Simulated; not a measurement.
Consider the substitution at a C–C bond: `[ZnH][CH2]C1CO1` + H–F → `FC1CO1` + `[CH3][ZnH]`.

Calculated with an electronic-structure code (gas phase, PBE0-D4/def2-TZVP geometries, no zero-point term in ΔE). CCSD(T)/CBS adds triple-zeta CCSD(T) − MP2 to the extrapolated MP2 energy (def2 sets, frozen cores). This one scheme is used for every species. DFT in def2-TZVPP. Scalar relativity is left out up to krypton. One conformer a species, not always the lowest.

`[ZnH][CH2]C1CO1`:

Cartesian coordinates in Å:
```
Zn -1.513 -0.959 0.799
C 0.367 -1.116 0.214
C 0.547 0.076 -0.666
C 0.402 1.431 -0.146
O -0.659 0.852 -0.895
H -2.973 -0.916 1.298
H 1.083 -1.123 1.040
H 0.508 -2.046 -0.345
H 1.129 -0.030 -1.580
H 0.204 1.569 0.915
H 0.904 2.263 -0.633
```

H–F:

Cartesian coordinates in Å:
```
F 0.416 0.083 -0.178
H -0.416 -0.083 0.178
```

`FC1CO1`:

Z-matrix (Å, degrees):
```
C
C 1 1.449
O 1 1.374 2 61.2
F 1 1.351 2 118.9 3 104.9
H 1 1.087 2 124.3 3 -105.1
H 2 1.086 1 118.0 3 -102.4
H 2 1.086 1 120.8 3 101.9
```

`[CH3][ZnH]`:

Cartesian coordinates in Å:
```
C -0.527 0.450 -0.146
Zn 0.918 -0.784 0.254
H -0.668 1.167 0.667
H -0.320 1.015 -1.059
H -1.471 -0.083 -0.289
H 2.067 -1.765 0.573
```

```tsv
level	ΔE (kJ/mol)
r2SCAN	18.9
CCSD/def2-TZVPP	32.4
CCSD(T)/def2-TZVPP	35.6
SCS-MP2/def2-QZVPP	38.6
```

(1) What does CCSD(T)/CBS give? (Estimate.)

Largest T1 diagnostic among the species: 0.014.

Results:

(1) The program gave: +39.9 kJ/mol. The listed levels differ from it by -21.0, -7.5, -4.3, -1.3 kJ/mol.

In def2-TZVPP, CCSD(T) changes the Hartree–Fock value by +27.8 kJ/mol (the triples alone add +3.3 kJ/mol) and MP2 changes it by +37.2 kJ/mol. The D4 term adds +11.7 kJ/mol with B3LYP and +6.3 kJ/mol with PBE0; it sums over pairs of atoms, weighted by their polarisabilities, and B3LYP, whose exchange is more repulsive, gets the larger term.

B3LYP here is the variant with VWN-RPA as its local correlation; programs differ in this.

CCSD(T)/CBS has its own doubt, a few kJ/mol, so smaller differences from it don't rank the levels.

Wall-clock times of runs on species here (2 to 11 atoms): CCSD(T)/def2-QZVPP single point, 0.75 s on 2 threads; PBE0-D4/def2-TZVP relaxation (4 runs), 0.76 to 21 s each on 2 to 4 threads, plus one NVIDIA H100 GPU for one of the runs; MP2/def2-QZVPP single point, 20 s on 2 threads; CCSD(T)/def2-TZVPP single point (2 runs), 0.25 to 60 s each on 2 threads. They ran on AMD EPYC 7R13 or Arm Neoverse V2 (where recorded). Some hosts and some GPUs were shared, so the times are rough. The program was a development build.
